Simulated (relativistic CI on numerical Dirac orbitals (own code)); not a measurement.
Energy levels of Am VII

Computed by Dirac-Coulomb-Breit CI, KLI orbitals optimised for each configuration, a model potential for QED, unscaled Slater integrals (own radial code, finite nucleus).

Configurations in the expansion (outside the closed core [Xe] 4f14 5d10): 5f3.6s2.6p6, 5f4.6s2.6p5, 5f2.6s2.6p6.6d, 5f3.6s2.6p5.6d, 5f2.6s2.6p6.7s, 5f2.6s2.6p6.5g, 5f2.6s2.6p6.7p, 5f3.6s.6p6.6d, 5f3.6s2.6p5.7s, 5f2.6s2.6p6.7d, 5f2.6s2.6p6.6f, 5f2.6s2.6p6.8s, 5f4.6s.6p6, 5f.6s2.6p6.6f.7s, 5f3.6s.6p6.6f, 5f.6s2.6p6.6d.6f, 5f2.6s2.6p6.8d, 5f2.6s2.6p6.9s, 5f.6s2.6p6.6d.7p, 5f2.6s2.6p6.9d, 5f.6s2.6p6.7s.7p, 5f.6s2.6p6.6d2, 6s2.6p6.6d3, 5f.6s2.6p5.6d3, 6s2.6p6.6d2.7s, 6s2.6p6.5g.6d2, 6s2.6p6.6d2.7p, 5f.6s2.6p6.7s2, 6s2.6p6.6d.7s2, 5f.6s2.6p5.6d.7s2, 6s2.6p6.5g.7s2, 6s2.6p6.7s2.7p. Double excitations out of closed p, d and f shells are left out; levels of such configurations are missing from the list, as are those of other unlisted configurations, and high levels can miss mixing partners.

The lowest level is 5f3.6s2.6p6 4I°_9/2, with 81 % of that term; Hund's rules for 5f3.6s2.6p6 give 4I° with J = 9/2, in agreement.

```tsv
No.	Configuration	Term	J	E (eV)	%	Lifetime (s)
1	5f3.6s2.6p6	4I°	9/2	0.0000	81	
2	5f3.6s2.6p6	4I°	11/2	1.0206	94	4.82e-02
3	5f3.6s2.6p6	4F°	3/2	1.5612	64	
4	5f3.6s2.6p6	4I°	13/2	1.8943	91	6.69e-02
5	5f3.6s2.6p6	2H°	9/2	2.1254	33	4.06e-02
6	5f3.6s2.6p6	4F°	5/2	2.2235	68	2.77e-01
7	5f3.6s2.6p6	4G°	5/2	2.5512	70	2.75e-01
8	5f3.6s2.6p6	4F°	7/2	2.5750	51	3.14e-01
9	5f3.6s2.6p6	4S°	3/2	2.6227	61	1.62e-01
10	5f3.6s2.6p6	4I°	15/2	2.6468	79	1.61e-01
11	5f3.6s2.6p6	4G°	7/2	3.0335	68	1.03e-01
12	5f3.6s2.6p6	4F°	9/2	3.3565	60	4.35e-02
13	5f3.6s2.6p6	2H°	11/2	3.5338	62	4.20e-02
14	5f3.6s2.6p6	2K°	13/2	3.6178	86	2.58e-02
15	5f3.6s2.6p6	2D°	3/2	3.7140	30	4.00e-02
16	5f3.6s2.6p6	2G°	7/2	3.8555	55	3.14e-02
17	5f3.6s2.6p6	4D°	1/2	3.8754	52	6.34e-02
18	5f3.6s2.6p6	4G°	9/2	3.8890	77	3.49e-02
19	5f3.6s2.6p6	4D°	5/2	4.0931	49	6.41e-02
20	5f3.6s2.6p6	2L°	15/2	4.2477	42	3.10e-02
21	5f3.6s2.6p6	2H°	11/2	4.4639	59	9.17e-02
22	5f3.6s2.6p6	4D°	3/2	4.5044	37	3.90e-02
23	5f3.6s2.6p6	2D°	5/2	4.6843	80	3.00e-02
24	5f3.6s2.6p6	2G°	9/2	4.9454	41	2.23e-02
25	5f3.6s2.6p6	2I°	11/2	4.9999	54	3.94e-02
26	5f3.6s2.6p6	2P°	1/2	5.1180	55	5.16e-02
27	5f3.6s2.6p6	4D°	7/2	5.2768	88	6.88e-02
28	5f3.6s2.6p6	2D°	3/2	5.3904	46	1.74e-02
29	5f3.6s2.6p6	2H°	9/2	5.6513	62	2.34e-02
30	5f3.6s2.6p6	2L°	15/2	5.6823	53	2.05e-02
```

Energies count from the lowest computed level; ° marks odd parity; lifetimes are radiative, by E1, M1, E2 decay to levels of this space only; some are left blank where a channel outside the calculation adds to the decay or the decay crosses a small, uncertain gap.

The mean weight of the leading LS term, summed over parents, in these 30 levels is 62 %, and that of the leading jj configuration (from the same eigenvectors) 68 %.

At this charge configurations can still be misplaced by up to about 7 % of their energy. Terms inside the open d or f shell come out 10 to 20 % too wide with unscaled integrals. Levels and lines within the n = 5 or 6 shells can be off by up to 10 % or somewhat more, and those that change n by about 2 %, since core polarisation is missing. Levels that differ in their count of f electrons can be misplaced by several ten thousand cm⁻¹, since the correlation energy of f electrons is missing or only estimated; rates across such gaps can be off by orders of magnitude.

LS names give the leading component of a level, which can be under half, so a name can repeat, a term be missing and a line seem to break the LS rules.

The run behind this took 22 s of wall time on one thread of Intel Xeon Platinum 8259CL (Skylake/Cascade Lake). The host was shared with other jobs.
